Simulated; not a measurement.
Reactions of C₃H₉BS (`CCCBS`).

Calculated with an electronic-structure code (gas phase, PBE0-D4/def2-TZVP geometries, no zero-point term in ΔE). CCSD(T)/CBS is the MP2 limit (def2-TZVPP, def2-QZVPP) plus CCSD(T) − MP2 in def2-TZVPP, frozen cores. This one scheme is used for every species. Functionals use def2-TZVPP. For Br outer-core shells are correlated without core-valence functions, which leaves a few kJ/mol of doubt a bond. Scalar relativity is left out up to krypton. Each species was taken in one conformer, which may not be the lowest. Close contacts that the SMILES don't draw, and that count in the energies: S···Al 2.50 Å in `C[Si](O)([AlH2])S`.

```csv
reaction,CCSD/CBS(def2) (kcal/mol),PBE0-D4 (kcal/mol),PBE-D4 (kcal/mol),ωB97X-V (kcal/mol),CCSD(T)/CBS(def2) (kcal/mol)
`CCCBS` + HCl → `SBCl` + `CCC`,-19.6,-19.7,-19.9,-19.9,-19.4
`CCCBS` + `CC(F)Br` → `CC(Br)BS` + `CCCF`,-0.9,0.1,0.4,0.3,-0.9
`CCCBS` + `[OH][AlH2]` → `CC[O][AlH2]` + `CBS`,9.1,8.5,8.1,7.7,9.6
`CCCBS` + `CO[SiH2]CF` → `FC[SiH2]BS` + `CCCOC`,41.8,38.5,36.8,40.0,41.5
`CCCBS` + `C[Si](O)([AlH2])[AlH2]` → `CCC[BH][AlH2]` + `C[Si](O)([AlH2])S`,7.6,7.2,7.5,6.7,7.4
```

Largest T1 diagnostic: 0.014, for `FC[SiH2]BS`.

Wall-clock times of runs on species here (2 to 15 atoms): PBE-D4/def2-TZVPP single point (16 runs), 0.25 to 3.7 s each; CCSD(T)/def2-TZVPP single point (16 runs), 0.25 s to 14 min each. They ran on 2 to 4 threads of various Arm Neoverse and Intel Xeon processors (where recorded). Some hosts were shared with other jobs. The program was a development build.
